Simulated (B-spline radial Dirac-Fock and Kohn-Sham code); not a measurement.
Calculated with a radial B-spline solver, using multi-electron Dirac-Fock with separately optimised hole states, Breit and Lamb-shift corrections added in first order. Free neutral atoms.

Question: Order these X-ray lines by photon energy, lowest first.
A. Mo Kβ1
B. Hf Lβ2
C. Tm Lγ4
D. Po Lℓ
E. Yb Lγ3
F. Ru Kα1

Answer: B (9345.1 eV), D (9648.5 eV), C (10092.2 eV), E (10143.7 eV), F (19277.8 eV), A (19603.3 eV).
